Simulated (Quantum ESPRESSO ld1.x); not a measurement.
One sound ld1.x (Quantum ESPRESSO 7.5) input for neutral francium gives E = -24246.135 hartree in 26 iterations:

```
 &input
    zed=87.0,
    iswitch=1,
    rel=1,
    lsd=1,
    dft='SLA-VWN',
    config='[Rn] 7s1',
    prefix='ld1',
    max_out_wfc=37,
    file_charge='ld1.rho',
 /
```

Changed or added lines, one case at a time, and what came of them:

- atom='Jo' (without zed): crashed. The symbol names no element; the program warns, takes a nuclear charge of zero and dies without a result.
- config='[Rn] 7s': refused. The program stops in el_config with "no occupancy field?": each term needs its occupation.
- config='[Rn] 7s1 5g1': refused. The program stops in el_config with "l not found:G": the config string knows s, p, d and f alone.
- dx=0.002: refused. The program stops in do_mesh with "ndmx is too small": the mesh holds 3500 points at most, so dx, xmin and rmax must fit that.
- dft='B3LYP' (without lsd): silently wrong. The run ends normally but computes no exact exchange: ld1.x 7.5 accepts the name and uses a semilocal functional in its place (index line 7 12 9 7 0 0 0). The numbers are not those of the hybrid.
- rmax=3.0: not converged. The mesh cuts the orbital tails; the cycle ends with warnings and the numbers are not to be used.
- rel=2: refused. The program stops in ld1_readin with "local spin density and spin-orbit not allowed": spin polarisation goes with rel = 0 or 1 alone.
